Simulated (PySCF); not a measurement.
The complex [V(NCS)4]- (charge -1) contains V(III), shell d2. The structure is a PBE0-D3(BJ)/def2-SVP geometry optimised for multiplicity 3; coordination tetrahedral, point group C3v, metal–donor distances 1.91 Å.

Method (PySCF 2.14, density fitting): CASSCF(2,5) with orbitals averaged over all microstates of the shell, strongly contracted NEVPT2 on the averaged canonical orbitals; basis x2c-TZVPall on the metal, x2c-SVPall elsewhere; spin-free X2C; IEF-PCM dichloromethane; spin-orbit coupling by state interaction with the mean-field operator over all roots.

CASSCF energies above the lowest CASSCF root:

```csv
state,CASSCF / cm⁻¹
3A2,0
3E (from 3T2),8502
3A1 (from 3T2),8502
1E,13480
3E (from 3T1),13951
3A2 (from 3T1),13982
1A1 (from 1T2),21518
1E (from 1T2),21528
1A1,22310
3A2 (from 3T1),24241
3E (from 3T1),24266
1T1-like,25478
1E,30848
1E (from 1T2),32720
1A1 (from 1T2),32729
1A1,54948
```

**Question.** How does dynamic correlation (SC-NEVPT2) move these states?

**Answer.** 
```json
{"state": "3A2", "NEVPT2 / cm⁻¹": "0", "shift / cm⁻¹": "0"}
{"state": "3E (from 3T2)", "NEVPT2 / cm⁻¹": "8923", "shift / cm⁻¹": "+421"}
{"state": "3A1 (from 3T2)", "NEVPT2 / cm⁻¹": "8919", "shift / cm⁻¹": "+417"}
{"state": "1E", "NEVPT2 / cm⁻¹": "11322", "shift / cm⁻¹": "-2159"}
{"state": "3E (from 3T1)", "NEVPT2 / cm⁻¹": "14282", "shift / cm⁻¹": "+330"}
{"state": "3A2 (from 3T1)", "NEVPT2 / cm⁻¹": "14299", "shift / cm⁻¹": "+318"}
{"state": "1A1 (from 1T2)", "NEVPT2 / cm⁻¹": "19805", "shift / cm⁻¹": "-1713"}
{"state": "1E (from 1T2)", "NEVPT2 / cm⁻¹": "19815", "shift / cm⁻¹": "-1713"}
{"state": "1A1", "NEVPT2 / cm⁻¹": "19503", "shift / cm⁻¹": "-2807"}
{"state": "3A2 (from 3T1)", "NEVPT2 / cm⁻¹": "22059", "shift / cm⁻¹": "-2183"}
{"state": "3E (from 3T1)", "NEVPT2 / cm⁻¹": "22084", "shift / cm⁻¹": "-2182"}
{"state": "1T1-like", "NEVPT2 / cm⁻¹": "23416", "shift / cm⁻¹": "-2062"}
{"state": "1E", "NEVPT2 / cm⁻¹": "29418", "shift / cm⁻¹": "-1430"}
{"state": "1E (from 1T2)", "NEVPT2 / cm⁻¹": "30954", "shift / cm⁻¹": "-1766"}
{"state": "1A1 (from 1T2)", "NEVPT2 / cm⁻¹": "30964", "shift / cm⁻¹": "-1765"}
{"state": "1A1", "NEVPT2 / cm⁻¹": "46721", "shift / cm⁻¹": "-8227"}
```

NEVPT2 on the d shell alone tends to put d–d bands too high for such charged or covalently bound ions.

Run time: the PySCF run behind this (13 atoms in its input) took 43 s (wall time) on one thread of Arm Neoverse V2, with a peak memory of 0.92 GiB. The host was shared with other jobs, which can slow a run.
